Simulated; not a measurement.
Species: Th54+. Configuration: [Kr] (the NIST ground configuration).

Calculated with a radial shooting solver on a logarithmic mesh with Libxc functionals: Dirac Kohn-Sham, BLYP, spin-unpolarised, spherical densities, finite nucleus; Fermi nuclear charge, rms radius 5.7848 fm.

Energy parts (eV):
total: -661164.30
kinetic: 811785.13
electron-nucleus: -1586005.03
Hartree: 122356.66
exchange-correlation: -9301.06

Orbitals (lengths in bohr, moments of r in powers of bohr; r(max) is where P^2 peaks; r(90%) holds 90 % of the orbital's charge):
orbital,occ.,eigenvalue (eV),<r>,r(90%),<r^2>,r(max)
1s1/2,2,-112636.2,0.01411,0.0261,0.0002787,0.008453
2s1/2,2,-23270.15,0.05841,0.0922,0.004111,0.05019
2p1/2,2,-22555.56,0.04741,0.0800,0.002842,0.03600
2p3/2,4,-19116.38,0.05732,0.0931,0.004003,0.04466
3s1/2,2,-7922.305,0.1501,0.221,0.02589,0.1406
3p1/2,2,-7603.773,0.1409,0.213,0.02323,0.1301
3p3/2,4,-6788.972,0.1578,0.236,0.02889,0.1469
3d3/2,4,-6289.625,0.1359,0.210,0.02157,0.1129
3d5/2,6,-6120.247,0.1409,0.217,0.02306,0.1174
4s1/2,2,-3759.198,0.3008,0.426,0.1020,0.2978
4p1/2,2,-3617.754,0.2956,0.424,0.09936,0.2919
4p3/2,4,-3344.917,0.3202,0.457,0.1162,0.3182

The highest occupied level is 4p3/2 at -3344.9 eV. The density falls to 0.001 e/bohr^3 at r = 0.83 bohr. The electron density at the nucleus is 5.224e+06 e/bohr^3.

The calculation behind this took 0.09 s of wall time on one thread (processor not recorded).
